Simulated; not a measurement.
**Ligand exchange: Mg(CH3)Br + HI → MgH(CH3) + IBr**

Species: Mg(CH3)Br, singlet; HI (hydrogen iodide), singlet; MgH(CH3), singlet; IBr (iodine monobromide), singlet. The partners trade Br for H: Mg–Br and I–H bonds give way to Mg–H and I–Br.

Shapes, held fixed at every level: PBE0-D4/def2-TZVP. Programs: an electronic-structure code. The zero-point and thermal change to 298 K, harmonic and unscaled (PBE0-D4/def2-TZVP), is -4.4 kJ/mol.

Problem. Estimate ΔH(298 K) of this reaction.

Solution. The highest level, CCSD(T)/def2-TZVPP, gives ΔH(298 K) = +261.7 kJ/mol; the levels span +234.8 to +286.7. The column of differences is taken from that level and isn't an error. No measured value is set beside it here. For atoms past krypton def2 sets carry core potentials with scalar relativity. Relativity is left out for Br unless named. Correlated rows may include outer-core shells of Br, I, Mg, which these sets cover unevenly. Core time is wall time times threads, on shared x86 and Arm servers, and rough.

```
               level                    kind  ΔH(298 K) (kJ/mol)  less CCSD(T)/def2-TZVPP core time (sum over the molecules)
   PBE-D4/def2-TZVPP                     GGA              +234.8                    -26.9                               11 s
r2SCAN-D4/def2-TZVPP                meta-GGA              +257.5                     -4.2                               25 s
  wB97M-V/def2-TZVPP  range-separated hybrid              +251.7                    -10.0                               50 s
   B2PLYP/def2-TZVPP           double hybrid              +255.4                     -6.3                               22 s
        MP2/def2-SVP     perturbation theory              +286.7                    +25.0                                  –
       CCSD/def2-SVP   coupled cluster or CI              +277.8                    +16.1                                  –
  CCSD(T)/def2-TZVPP   coupled cluster or CI              +261.7                      0.0                            2.9 min
```

Run times: 28 timed runs behind this (inputs of 2 to 6 atoms) took 0.3 s to 1.8 min of wall time each (median 1.4 s), on 2 to 4 threads of Arm Neoverse V1 or Arm Neoverse V2 (where recorded). Among them: CCSD(T)/def2-SVP single point (4 runs), 0.3 to 5.5 s each; r2SCAN-D4/def2-TZVPP single point (4 runs), 0.8 to 7.5 s each; wB97M-V/def2-TZVPP single point (4 runs), 1.2 to 16 s each; PBE0-D4/def2-TZVP vibrational analysis (4 runs), 3.6 s to 1.8 min each. The times give a sense of scale, and aren't a controlled comparison. Some hosts were shared with other jobs. The program was a development build.
